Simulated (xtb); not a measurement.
C₇H₁₄O (SMILES CCCCCC(C)=O), singlet, at a GFN2-xTB geometry.

Input for xtb:
```
$ xtb mol.xyz --gfn 0 --alpb water --json

# file mol.xyz
22

C      3.97086460    -0.38071733    -0.43965129
C      2.60678230    -0.73740701     0.13800005
C      1.51015820     0.18598323    -0.38789984
C      0.14292892    -0.16761451     0.19137214
C     -0.95542303     0.76297606    -0.34072007
C     -2.27816203     0.38881441     0.29276335
C     -3.08467162    -0.62223570    -0.48162065
O     -2.64417230     0.85016418     1.34346612
H      4.73678337    -1.04837659    -0.05241722
H      4.24080338     0.63987028    -0.17754820
H      3.95991087    -0.46341942    -1.52437289
H      2.36306419    -1.77102126    -0.11868707
H      2.64405549    -0.66759915     1.22727202
H      1.75588637     1.21879545    -0.13142390
H      1.47172621     0.11557131    -1.47781424
H      0.17539792    -0.08964627     1.27994919
H     -0.09932221    -1.20283662    -0.06123165
H     -0.70920627     1.79023512    -0.06729539
H     -1.01354712     0.68093630    -1.42658298
H     -2.45330367    -1.44896073    -0.79721444
H     -3.91058125    -0.99166093     0.12015127
H     -3.48315294    -0.14199562    -1.37397565
```

Q: What does this run give for the total energy, HOMO-LUMO gap, partial charges in atom order?

A: 
```yaml
total_energy: -25.8726 Eh
HOMO-LUMO gap: 3.55 eV
partial_charges_in_atom_order: C1 -0.61, C2 -0.09, C3 -0.19, C4 -0.16, C5 -0.28, C6 0.54, C7 -0.73, O8 -0.76, H9 0.22, H10 0.22, H11 0.22, H12 0.11, H13 0.11, H14 0.12, H15 0.12, H16 0.13, H17 0.10, H18 0.14, H19 0.11, H20 0.21, H21 0.27, H22 0.23
```
